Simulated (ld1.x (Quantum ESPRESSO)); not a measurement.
Before and after: TM potential for At

* Element: astatine
* Generator: ld1.x (Quantum ESPRESSO) 7.5
* Type: norm-conserving Troullier–Martins (Kleinman–Bylander form)
* Functional: LDA (PZ)
* Relativity: scalar-relativistic
* Frozen core: [Xe] 4f14
* Valence charge: 17
* Reference configuration: 5d10 6s1.5 6p5.5
* Partial waves: 6p (bound): rc 1.90 bohr; 5d (bound): rc 1.80 bohr; 6s (bound): rc 1.50 bohr
* Local potential: the s channel
* Core correction: a·sin(br)/r model core, default radius (core density twice the valence density)

Change: fully relativistic.

Cutoffs: the cutoffs (Ry, on a coarse ladder) from which the occupation-weighted sum of valence levels, in a spherical-Bessel basis at the reference potential, stays within 10 and 1 mRy of its value at 400 Ry; they do not see the model core or the augmentation charge, which bear on the density cutoff. Errors are all-electron minus pseudo energies relative to the spin-unpolarised reference configuration.

Task: What does the change do?

Result: The potential gets neither clearly harder nor softer (70 Ry and 120 Ry → 70 Ry and 120 Ry); the d channel sets the loose cutoff, while the largest relative change is in p, which becomes harder; the number of tests with a reliable result goes from 9 to 7; of the 7 tests that both files solve, the error grows in 2 and shrinks in 4 by more than 15 % and 0.3 meV (median size 6.1 → 4.6 meV); neither file shows a bound ghost.

| quantity | base | changed |
| --- | --- | --- |
| cutoff, loose | 70 Ry | 70 Ry |
| cutoff, tight | 120 Ry | 120 Ry |
| loose cutoff by channel (10 mRy a level) | p 12 Ry, d 50 Ry, s 35 Ry | p 21 Ry, d 55 Ry, s 35 Ry |
| bound ghosts | none | none |
| error for 5d10 6s2 6p5, meV [ΔE -6.45 → -6.26 eV] | +0.3 | -0.6 |
| error for 5d10 6s2 6p4, meV [ΔE 4.24 → 4.65 eV] | -6.1 | -1.3 |
| error for 5d10 6s2 6p3, meV [ΔE 23.21 → 23.85 eV] | -11 | +4.6 |
| error for 5d10 6s2 6p1, meV [ΔE 88.68 → 89.91 eV] | -17 | +36 |
| error for 5d10 6s1 6p5, meV [ΔE 17.89 → 17.92 eV] | -0.9 | +5.6 |
| error for 5d9 6s2 6p5, meV [ΔE 40.06 → 39.98 eV] | -137 | -110 |
| error for 5d10 6s2 6p5.3, meV [ΔE -8.18 → -8.06 eV] | +2.2 | +0.3 |
| s: phases at 2.04 bohr within 0.05 rad from the reference energy up to (Ry; the scan ends near 5) | 2.1 | 2.1 |

Time and hardware: of two timed runs behind this, the shorter took 1.9 s of wall time and the longer 2.7 s, on one thread (processor not recorded).
